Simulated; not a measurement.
Geometry optimisation of Mo(CtBu)(OMe)3 (C8H18MoO3).

```yaml
crystal:
  periodic: [false, false, false]
  atoms:
    - {symbol: Mo, position_ang: [0.042110, 0.031830, -1.680550]}
    - {symbol: C, position_ang: [0.009250, -0.033800, 0.138660]}
    - {symbol: C, position_ang: [-0.031700, -0.041610, 1.600520]}
    - {symbol: C, position_ang: [1.245340, -0.690590, 2.157500]}
    - {symbol: C, position_ang: [-0.132800, 1.402320, 2.118220]}
    - {symbol: C, position_ang: [-1.255050, -0.838430, 2.081610]}
    - {symbol: H, position_ang: [1.334770, -1.710130, 1.790890]}
    - {symbol: H, position_ang: [1.223150, -0.706700, 3.245880]}
    - {symbol: H, position_ang: [2.119000, -0.132370, 1.830450]}
    - {symbol: H, position_ang: [-0.159390, 1.418860, 3.206470]}
    - {symbol: H, position_ang: [-1.035740, 1.871100, 1.735020]}
    - {symbol: H, position_ang: [0.722720, 1.979250, 1.775930]}
    - {symbol: H, position_ang: [-1.187860, -1.867340, 1.737160]}
    - {symbol: H, position_ang: [-2.164720, -0.401790, 1.676820]}
    - {symbol: H, position_ang: [-1.312560, -0.833010, 3.168790]}
    - {symbol: O, position_ang: [1.591110, 0.912280, -2.162620]}
    - {symbol: C, position_ang: [2.730040, 1.547230, -1.690700]}
    - {symbol: H, position_ang: [2.716250, 2.609000, -1.978950]}
    - {symbol: H, position_ang: [3.628120, 1.078680, -2.119830]}
    - {symbol: H, position_ang: [2.771210, 1.470300, -0.590140]}
    - {symbol: O, position_ang: [-1.466110, 0.950370, -2.214910]}
    - {symbol: C, position_ang: [-2.608530, 1.604960, -1.779820]}
    - {symbol: H, position_ang: [-3.496270, 1.181690, -2.272640]}
    - {symbol: H, position_ang: [-2.546840, 2.675570, -2.026110]}
    - {symbol: H, position_ang: [-2.710790, 1.489510, -0.686600]}
    - {symbol: O, position_ang: [0.024620, -1.731500, -2.246330]}
    - {symbol: C, position_ang: [-0.005920, -3.043180, -1.795040]}
    - {symbol: H, position_ang: [0.874790, -3.589200, -2.164860]}
    - {symbol: H, position_ang: [-0.912080, -3.546550, -2.163630]}
    - {symbol: H, position_ang: [-0.006140, -3.056750, -0.691170]}
basis:
  gaussian: {orbitals: def2-SVP}
hamiltonian: {xc: pbe, dispersion: d4}
scf: {lower_state_search: "off"}
output: {orbitals: {seedname: orbitals}}
relax: {f_tol: 0.03, max_steps: 70}
```

```sh
$ dft run in.yaml --threads 4 --pin off --events-out ev --progress --plain --max-ram 6963MiB
```

Output, abridged:

```
Functional definition: PBE
  name "PBE"
  cite "Perdew, Burke & Ernzerhof, Phys. Rev. Lett. 77, 3865 (1996) doi:10.1103/PhysRevLett.77.3865"
  parent pbe
  parameter kappa = 0.804
  parameter beta = 0.06672455060314922
  exchange = pbe_x(kappa = kappa, mu = beta*pi^2/3)
  correlation = pbe_c(beta = beta)
these checks for a lower state are left out or cut short: stability, starts, cluster_reference, orbital_swaps, neighbouring_geometries, increment
mean field -16560.08071801 eV, -608.5717415611 hartree, gradient 7.4e-6 eV, S^2 0.000000; 0 other end points of the search recorded, 0 dependent functions left out
the calculation of the forces begins
relax step   1: F+E_penalty+E_count = -16560.92104751 eV  Δ(F+E_penalty+E_count) = +0.000e0 eV  max|allowed force component| = 3.284e0 eV/Å  Δτ_max = 0.0000 Å  (26 SCF iters, accepted)
these checks for a lower state are left out or cut short: stability, starts, cluster_reference, orbital_swaps, neighbouring_geometries, increment
mean field -16560.36458285 eV, -608.5821734015 hartree, gradient 1.9e-6 eV, S^2 0.000000; 0 other end points of the search recorded, 0 dependent functions left out
the calculation of the forces begins
relax step   2: F+E_penalty+E_count = -16561.20838924 eV  Δ(F+E_penalty+E_count) = -2.873e-1 eV  max|allowed force component| = 9.248e-1 eV/Å  Δτ_max = 0.0940 Å  (23 SCF iters, accepted)
these checks for a lower state are left out or cut short: stability, starts, cluster_reference, orbital_swaps, neighbouring_geometries, increment
mean field -16560.41062193 eV, -608.5838653065 hartree, gradient 1.2e-6 eV, S^2 0.000000; 0 other end points of the search recorded, 0 dependent functions left out
the calculation of the forces begins
relax step   3: F+E_penalty+E_count = -16561.26299950 eV  Δ(F+E_penalty+E_count) = -5.461e-2 eV  max|allowed force component| = 1.668e-1 eV/Å  Δτ_max = 0.1254 Å  (24 SCF iters, accepted)
these checks for a lower state are left out or cut short: stability, starts, cluster_reference, orbital_swaps, neighbouring_geometries, increment
mean field -16560.41336638 eV, -608.5839661632 hartree, gradient 1.7e-6 eV, S^2 0.000000; 0 other end points of the search recorded, 0 dependent functions left out
the calculation of the forces begins
relax step   4: F+E_penalty+E_count = -16561.27525118 eV  Δ(F+E_penalty+E_count) = -1.225e-2 eV  max|allowed force component| = 8.644e-2 eV/Å  Δτ_max = 0.0967 Å  (22 SCF iters, accepted)
these checks for a lower state are left out or cut short: stability, starts, cluster_reference, orbital_swaps, neighbouring_geometries, increment
mean field -16560.41419660 eV, -608.5839966732 hartree, gradient 1.5e-6 eV, S^2 0.000000; 0 other end points of the search recorded, 0 dependent functions left out
the calculation of the forces begins
relax step   5: F+E_penalty+E_count = -16561.27738432 eV  Δ(F+E_penalty+E_count) = -2.133e-3 eV  max|allowed force component| = 4.442e-2 eV/Å  Δτ_max = 0.0328 Å  (23 SCF iters, accepted)
these checks for a lower state are left out or cut short: stability, starts, cluster_reference, orbital_swaps, neighbouring_geometries, increment
mean field -16560.41233329 eV, -608.5839281978 hartree, gradient 1.4e-6 eV, S^2 0.000000; 0 other end points of the search recorded, 0 dependent functions left out
the calculation of the forces begins
relax step   6: F+E_penalty+E_count = -16561.27767837 eV  Δ(F+E_penalty+E_count) = -2.941e-4 eV  max|allowed force component| = 2.551e-2 eV/Å  Δτ_max = 0.0236 Å  (24 SCF iters, accepted)
Total energy: -16561.27774520 eV, -608.6157314987 hartree
Atom 0 at     0.039033     0.024303    -1.793256 Å, force     0.001368    -0.001921     0.008848 eV/Å
Atom 1 at     0.003044    -0.003879    -0.047124 Å, force    -0.002382     0.001407    -0.016250 eV/Å
Atom 2 at    -0.031086    -0.025238     1.447520 Å, force     0.001070    -0.001264    -0.025509 eV/Å
Atom 3 at     1.257215    -0.696957     1.976402 Å, force    -0.002830     0.001636     0.009503 eV/Å
Atom 4 at    -0.118082     1.425974     1.974063 Å, force     0.001130    -0.006187     0.011935 eV/Å
Atom 5 at    -1.267622    -0.826424     1.916583 Å, force     0.001450     0.004433     0.009840 eV/Å
Atom 6 at     1.347587    -1.735673     1.600098 Å, force    -0.003542     0.001813    -0.000028 eV/Å
Atom 7 at     1.249565    -0.728927     3.086513 Å, force     0.002343    -0.001699     0.001144 eV/Å
Atom 8 at     2.158669    -0.139029     1.652660 Å, force    -0.002577     0.000815    -0.000344 eV/Å
Atom 9 at    -0.139889     1.434245     3.084399 Å, force    -0.000035     0.003578     0.002211 eV/Å
Atom 10 at    -1.035031     1.928456     1.606120 Å, force     0.000639    -0.003879    -0.000381 eV/Å
Atom 11 at     0.753717     2.023442     1.639946 Å, force     0.000764    -0.003998    -0.000076 eV/Å
Atom 12 at    -1.227452    -1.871717     1.549875 Å, force     0.003091     0.002963    -0.000335 eV/Å
Atom 13 at    -2.204319    -0.369993     1.538582 Å, force     0.002213     0.001926     0.000401 eV/Å
Atom 14 at    -1.315848    -0.849838     3.025889 Å, force    -0.002193    -0.001500     0.001200 eV/Å
Atom 15 at     1.642008     0.929478    -2.222784 Å, force    -0.003874     0.001730     0.002538 eV/Å
Atom 16 at     2.693006     1.531491    -1.510950 Å, force     0.005593     0.000648    -0.000515 eV/Å
Atom 17 at     2.753092     2.615215    -1.758846 Å, force    -0.000856    -0.000452    -0.000893 eV/Å
Atom 18 at     3.663226     1.063519    -1.792471 Å, force    -0.002495    -0.000338     0.001223 eV/Å
Atom 19 at     2.557006     1.428415    -0.410425 Å, force    -0.002110    -0.000324    -0.003391 eV/Å
Atom 20 at    -1.525301     0.964056    -2.286486 Å, force     0.003438     0.000121     0.003377 eV/Å
Atom 21 at    -2.591968     1.586903    -1.617154 Å, force    -0.004952     0.001343    -0.001962 eV/Å
Atom 22 at    -3.560518     1.157427    -1.959008 Å, force     0.001212    -0.001380     0.000403 eV/Å
Atom 23 at    -2.603936     2.676887    -1.843801 Å, force     0.000530    -0.000521    -0.000864 eV/Å
Atom 24 at    -2.517827     1.456984    -0.513585 Å, force     0.001877    -0.000882    -0.002255 eV/Å
Atom 25 at     0.029534    -1.796567    -2.300971 Å, force     0.000456     0.001201     0.002131 eV/Å
Atom 26 at     0.003415    -3.037044    -1.642000 Å, force    -0.000012    -0.003916    -0.000177 eV/Å
Atom 27 at     0.892795    -3.641936    -1.929304 Å, force     0.000956     0.001473    -0.000204 eV/Å
Atom 28 at    -0.906036    -3.608292    -1.935452 Å, force    -0.000333     0.001362    -0.000019 eV/Å
Atom 29 at     0.001982    -2.915281    -0.535012 Å, force     0.000061     0.001811    -0.001551 eV/Å
Dipole moment:    -0.010593    -0.003404     0.480523 e Å
Checks for a lower state left out: stability, starts, cluster_reference, orbital_swaps, neighbouring_geometries, increment
```

It took 28 s on 4 threads of Arm Neoverse V2 on a shared host.

In the def2 sets Mo takes a core potential; there is no spin–orbit coupling. The restricted singlet is unstable towards broken spin symmetry in Hartree–Fock (as tested in another run); at PBE-D4/def2-SVP this wasn't settled.
